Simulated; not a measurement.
`[SiH3][SiH]1C[SiH2]O1` + `BN[SiH2]C` → `BN([SiH3])[SiH2]C` + `C1[SiH2]O[SiH2]1` at 600 K and 1 bar (cleavage of the Si–Si bond).

Isolated molecules relaxed with PBE0-D4/def2-TZVP; ΔE leaves out vibrations. CBS: MP2 limit from def2 TZ/QZ plus the TZ coupled-cluster correction, frozen cores. This one scheme is used for every species. Each species was taken in one conformer, which may not be the lowest.

| species | CCSD(T)/CBS energy (Eh) | H − E (kJ/mol) | S (J/(mol·K)) |
| --- | --- | --- | --- |
| `[SiH3][SiH]1C[SiH2]O1` | -985.34951 | 292.7 | 486.4 |
| `BN[SiH2]C` | -411.50828 | 304.7 | 427.5 |
| `BN([SiH3])[SiH2]C` | -701.80462 | 363.8 | 507.0 |
| `C1[SiH2]O[SiH2]1` | -695.07077 | 227.0 | 383.4 |

H − E and S are ideal-gas, rigid-rotor, harmonic terms from PBE0-D4/def2-TZVP, for one conformer and one mirror image of each species. 1 Eh = 2625.50 kJ/mol, R = 8.31446 J/(mol·K).

By hand: ΔE, ΔH, ΔS and ΔG.

ΔE = (-701.80462) + (-695.07077) − (-985.34951) − (-411.50828) = -0.01760 Eh = -46.2 kJ/mol. Δ(H − E) = 363.8 + 227.0 − 292.7 − 304.7 = -6.6, so ΔH = -52.8 kJ/mol. ΔS = 507.0 + 383.4 − 486.4 − 427.5 = -23.5 J/(mol·K). ΔG = -52.8 − 600 × (-23.5)/1000 = -38.7 kJ/mol.

By hand: the equilibrium constant, and the temperature at which ΔG would vanish if ΔH and ΔS stayed fixed.

log₁₀ K = −ΔG/(RT ln 10) = 3.4. ΔG = 0 at ΔH/ΔS = 2247 K.

ΔH outweighs TΔS. A doubt of 5 kJ/mol in ΔE shifts log₁₀ K by 0.4 here. Other conformers and mirror images would add mixing entropy, several J/(mol·K) or more a flexible species. Modes under 60 cm⁻¹, often nearly free rotors, make the harmonic entropy too high. These are equilibria of isolated gas molecules and say nothing of rates. Largest T1 diagnostic: 0.013 (customary marks: 0.02 for closed shells, 0.045 for open ones).

Wall times of runs on species here (10 to 15 atoms): PBE0-D4/def2-TZVP relaxation (4 runs), 17 to 42 s each on 2 to 4 threads, plus one NVIDIA H100 GPU for one of the runs; PBE0-D4/def2-TZVP vibrational analysis (4 runs), 90 s to 3.9 min each on 2 to 4 threads, plus one NVIDIA H100 GPU for one of the runs. They ran on various AMD EPYC and Arm Neoverse processors (where recorded). Some hosts and some GPUs were shared, so the times are rough. The program was a development build.
